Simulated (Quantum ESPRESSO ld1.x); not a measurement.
Values are calculated unless marked as measured or tabulated.
The nuclear charge of neutral thorium is varied continuously with 90 electrons held in [Rn] 6d2 7s2. Level of theory: scalar-relativistic Kohn-Sham, LDA (Slater exchange, Perdew-Wang correlation), spin-polarised, spherical densities, point nucleus; open shells are filled with parallel spins first (ld1.x of Quantum ESPRESSO 7.5). By the Hellmann-Feynman theorem dE/dZ = E(electron-nucleus)/Z, the electronic potential at the nucleus. The scalar-relativistic energy here is not variational (the density holds large components alone), so the two differ by a part that grows with Z.

| Z | E (hartree) | E(electron-nucleus)/Z (hartree) | HOMO | e(HOMO) (eV) | <r> HOMO (bohr) |
|---|---|---|---|---|---|
| 89.6 | -26135.203 | -735.741 | 6d | -1.038 | 3.441 |
| 89.8 | -26284.455 | -738.472 | 6d | -2.222 | 3.257 |
| 90 | -26434.270 | -741.206 | 6d | -3.516 | 3.111 |
| 90.2 | -26584.651 | -743.946 | 6d | -4.908 | 2.989 |
| 90.4 | -26735.597 | -746.690 | 6d | -6.387 | 2.884 |
| 90.6 | -26887.111 | -749.440 | 7s | -7.879 | 3.758 |
| 90.8 | -27039.194 | -752.196 | 7s | -9.225 | 3.658 |
| 91 | -27191.847 | -754.958 | 7s | -10.626 | 3.566 |

The central difference of E at Z = 90 is -750.490 hartree, to compare with the third column; the second derivative is -14.1 hartree. No converged solution with all levels bound was reached at Z = 89, 89.2, 89.4.

Cost: 11 timed runs behind this (3 unconverged or failed) lasted 0.89 to 5.7 s of wall time each (median 0.95 s), on one thread (processor not recorded).
